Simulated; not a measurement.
```yaml
crystal:
  periodic: [false, false, false]
  atoms:
    - {symbol: O, position_ang: [1.830838, 2.136923, -0.362626]}
    - {symbol: S, position_ang: [2.346796, 0.768185, -0.576795]}
    - {symbol: O, position_ang: [1.920621, 0.107969, -1.830910]}
    - {symbol: O, position_ang: [3.745309, 0.529684, -0.168407]}
    - {symbol: C, position_ang: [1.396266, -0.213941, 0.714558]}
    - {symbol: F, position_ang: [1.596112, -1.544123, 0.535183]}
    - {symbol: F, position_ang: [1.846457, 0.099988, 1.958397]}
    - {symbol: C, position_ang: [-0.129669, 0.008893, 0.776642]}
    - {symbol: F, position_ang: [-0.399274, 1.239126, 1.243417]}
    - {symbol: F, position_ang: [-0.637386, -0.890715, 1.680297]}
    - {symbol: C, position_ang: [-0.935393, -0.194443, -0.529424]}
    - {symbol: F, position_ang: [-0.799023, 0.872472, -1.325422]}
    - {symbol: F, position_ang: [-0.538842, -1.310147, -1.167949]}
    - {symbol: C, position_ang: [-2.459178, -0.365270, -0.278396]}
    - {symbol: F, position_ang: [-3.107024, -0.241773, -1.444944]}
    - {symbol: F, position_ang: [-2.746897, -1.568839, 0.220378]}
    - {symbol: F, position_ang: [-2.929732, 0.566021, 0.556001]}
basis:
  gaussian: {orbitals: def2-TZVPD}
total_charge: -1
magnetization: {spin_polarized: true, initial_magnetization: 2}
hamiltonian: {xc: pbe0, dispersion: d4}
scf: {omitted_lower_state_checks: [starts]}
output: {orbitals: {seedname: orbitals}}
```

```sh
$ dft run in.yaml --threads 4 --pin off --events-out ev --progress --plain --max-ram 6963MiB
```

**Question.** Does this run fit into the memory that it is given?

**Answer.** No. It has 674 basis functions, and the program plans for 17 GiB where 7 GiB are given.

The PBE0-D4/def2-TZVPD single point behind this (17 atoms in its input) lasted 4 s of wall time on 4 threads of Arm Neoverse V2. The host was shared, and the program was a development build.
